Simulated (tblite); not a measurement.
What does the GFN2-xTB structure of `C#CC[C@H](CC)C(=O)[O-]` look like in three dimensions? (Charge -1.)

```xyz
18
C7H9O2 angstrom
C      2.713    1.314   -0.001
C      2.001    0.348   -0.008
C      1.133   -0.802   -0.028
C     -0.272   -0.501   -0.557
C     -1.227    0.031    0.503
C     -0.961    1.480    0.900
C     -0.884   -1.825   -1.245
O     -0.057   -2.674   -1.599
O     -2.113   -1.827   -1.372
H      3.326    2.166   -0.001
H      1.067   -1.228    0.979
H      1.553   -1.571   -0.690
H     -0.202    0.230   -1.373
H     -2.239   -0.064    0.098
H     -1.169   -0.606    1.392
H      0.041    1.588    1.315
H     -1.684    1.816    1.645
H     -1.036    2.131    0.030
```

Orientation and origin are arbitrary. Atoms count from 1 in this order. C7 (carboxylate carbon) is planar (angles 129.4°, 115.5° and 115.0°, sum 360.0°, 0.01 Å off the plane of its three neighbours). The C–C distances run from 1.199 Å (C1≡C2, drawn triple) to 1.613 Å (C4–C7, drawn single), a spread of 0.414 Å. Of the pairs four or more bonds apart, O8···H12 is among the closest relative to their van der Waals radii: 2.15 Å, 79 % of the sum of Bondi's values.

Bonds between heavy atoms (Å): C1≡C2 1.199, C2–C3 1.441, C3–C4 1.531, C4–C5 1.522, C5–C6 1.526, C4–C7 1.613, C7=O8 1.237, C7–O9 1.235.

The geometry is computed with GFN2-xTB (gas phase).

Point group: C1 (no symmetry element, even within 0.4 Å). Its GFN2-xTB frequencies are all real (lowest 34 cm⁻¹). Torsions: C2–C3–C4–C5 -85°, C3–C4–C5–C6 74°, C3–C4–C7–O8 -21°.

One conformer stands for the species.

Wall-clock times with 18 atoms in the input: GFN2-xTB harmonic vibrations run, 0.49 s; GFN2-xTB geometry optimisation, 0.7 s. They ran on one thread of Arm Neoverse V2. This isn't a like-for-like benchmark. The hosts were shared with other jobs, which can slow a run.
